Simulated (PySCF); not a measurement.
Identify the unknown among the candidates.

All candidates are C10H8O.

- Rotational structure: rotational constants A, B, C: 3.606, 0.671, 0.574 GHz [GFN2-xTB]
- NMR, other nuclei: isotropic shieldings of nuclei other than C and H, by class: 36 (1 O) ppm [GIAO PBE0/pcSseg-1]
- 1H NMR: chemical shifts (computed TMS as zero) by class: 7.91 (1 H), 7.83 (2 H), 7.70 (2 H), 7.58 (1 H), 7.54 (1 H), 7.01 (1 H) ppm [GIAO PBE0/pcSseg-1]
- Dipole: 0.48 D [PBE0/pcSseg-1]
- 13C NMR: chemical shifts (computed TMS as zero) by class: 148.7 (1 C), 143.7 (1 C), 138.1 (1 C), 134.9 (1 C), 134.5 (2 C), 132.3 (1 C), 131.1 (2 C), 116.0 (1 C) ppm [GIAO PBE0/pcSseg-1]

Gas-phase values; electronic properties from PySCF, density fitting. Levels stand in brackets. Isolated species at its GFN2-xTB geometry (one conformer only). NMR values are class means; diastereotopic atoms form classes of their own.

Task: Which candidate is it?
A. `C#Cc1ccccc1C(C)=O`
B. `C#CC1=C/C(=C/C(C)=O)C1=C`
C. `c1ccc(-c2ccco2)cc1`
D. `c1ccc(-c2ccoc2)cc1`
E. `CC#CC#CCc1ccco1`

Result: D. It is `c1ccc(-c2ccoc2)cc1`. Numbering: `[cH:1]1[cH:2][cH:3][c:4](-[c:5]2[cH:6][cH:7][o:8][cH:9]2)[cH:10][cH:11]1`. Its formula, C10H8O, gives 7 degrees of unsaturation: 2 rings and 5 π bonds in the structure found (Kekulé form). 10 carbons fall into 8 classes; from least to most shielded: aromatic CH next to a ring oxygen [C7] (148.7 ppm), aromatic CH next to a ring oxygen [C9] (143.7 ppm), substituted aromatic carbon [C4] (138.1 ppm), substituted aromatic carbon [C5] (134.9 ppm), aromatic CH carbon [C2/C11] (134.5 ppm, 2 C), aromatic CH carbon [C1] (132.3 ppm), aromatic CH carbon [C3/C10] (131.1 ppm, 2 C), aromatic CH carbon [C6] (116.0 ppm). Hydrogen classes from least to most shielded: 1 H on an aromatic CH next to a ring oxygen, C9 (7.91 ppm), 2 H on the ortho carbons, C3/C10 (7.83 ppm), 2 H on the meta carbons, C2/C11 (7.70 ppm), 1 H on an aromatic CH next to a ring oxygen, C7 (7.58 ppm), 1 H on the para carbon, C1 (7.54 ppm), 1 H on an aromatic CH carbon, C6 (7.01 ppm). The other shieldings belong to: 36 ppm, furan-type oxygen [O8]. The optimised geometry has point group C1 and is an asymmetric top.

The others, at the same levels:
- `CC#CC#CCc1ccco1` fails: it has 10 carbon classes against 8; its computed 13C shifts are 156.4 (1 C), 144.8 (1 C), 118.8 (1 C), 115.6 (1 C), 80.5 (1 C), 77.9 (1 C), 75.1 (1 C), 72.5 (1 C), 22.1 (1 C), 5.5 (1 C) ppm, 1H shifts are 7.35 (1 H), 6.71 (1 H), 6.68 (1 H), 3.82 (2 H), 2.11 (3 H) ppm and rotational constant A is 3.172 GHz (against 3.606 GHz).
- `C#CC1=C/C(=C/C(C)=O)C1=C` fails: it has 10 carbon classes against 8; its computed 13C shifts are 200.3 (1 C), 164.5 (1 C), 157.2 (1 C), 156.0 (1 C), 150.9 (1 C), 117.6 (1 C), 115.0 (1 C), 109.1 (1 C), 79.4 (1 C), 35.5 (1 C) ppm, 1H shifts are 7.09 (1 H), 6.97 (1 H), 5.90 (1 H), 5.59 (1 H), 3.96 (1 H), 2.28 (3 H) ppm and smallest rotational constant is 0.483 GHz (against 0.574 GHz).
- `c1ccc(-c2ccco2)cc1` fails: its computed 13C shifts are 160.3 (1 C), 146.5 (1 C), 135.8 (1 C), 134.2 (2 C), 132.3 (1 C), 128.0 (2 C), 119.0 (1 C), 112.5 (1 C) ppm and 1H shifts are 8.07 (2 H), 7.67 (2 H), 7.56 (1 H), 7.45 (1 H), 7.17 (1 H), 6.81 (1 H) ppm.
- `C#Cc1ccccc1C(C)=O` fails: it has 10 carbon classes against 8; its computed 13C shifts are 205.3 (1 C), 147.2 (1 C), 142.4 (1 C), 137.0 (1 C), 136.3 (1 C), 134.6 (1 C), 124.9 (1 C), 97.1 (1 C), 90.2 (1 C), 34.9 (1 C) ppm, 1H shifts are 8.18 (1 H), 8.03 (1 H), 7.73 (1 H), 7.72 (1 H), 3.33 (1 H), 2.95 (3 H) ppm and rotational constant A is 1.477 GHz (against 3.606 GHz).

Each candidate is one conformer, not necessarily the lowest. Dipoles, sizes and rotational constants follow the conformer. The torsions of the flexible species, by atom-mapped SMILES:
- `[cH:1]1[cH:2][cH:3][c:4](-[c:5]2[cH:6][cH:7][o:8][cH:9]2)[cH:10][cH:11]1`: C3–C4–C5–C6 156°
- `[CH3:1][C:2]#[C:3][C:4]#[C:5][CH2:6][c:7]1[cH:8][cH:9][cH:10][o:11]1`: C5–C6–C7–C8 62°
- `[CH:1]#[C:2][C:3]1=[CH:4]/[C:5](=[CH:6]/[C:7]([CH3:8])=[O:9])[C:10]1=[CH2:11]`: C5–C6–C7–C8 178°
- `[cH:1]1[cH:2][cH:3][c:4](-[c:5]2[cH:6][cH:7][cH:8][o:9]2)[cH:10][cH:11]1`: C3–C4–C5–C6 180°
- `[CH:1]#[C:2][c:3]1[cH:4][cH:5][cH:6][cH:7][c:8]1[C:9]([CH3:10])=[O:11]`: C7–C8–C9–C10 -150°

Timing: 5 timed runs behind this (PBE0/pcSseg-1 NMR shielding; inputs of 19 atoms) took 38 s to 1.8 min of wall time each (median 46 s), on one thread of Arm Neoverse V1 or Intel Xeon Platinum 8488C (where recorded). Some hosts were shared, so the times are rough.
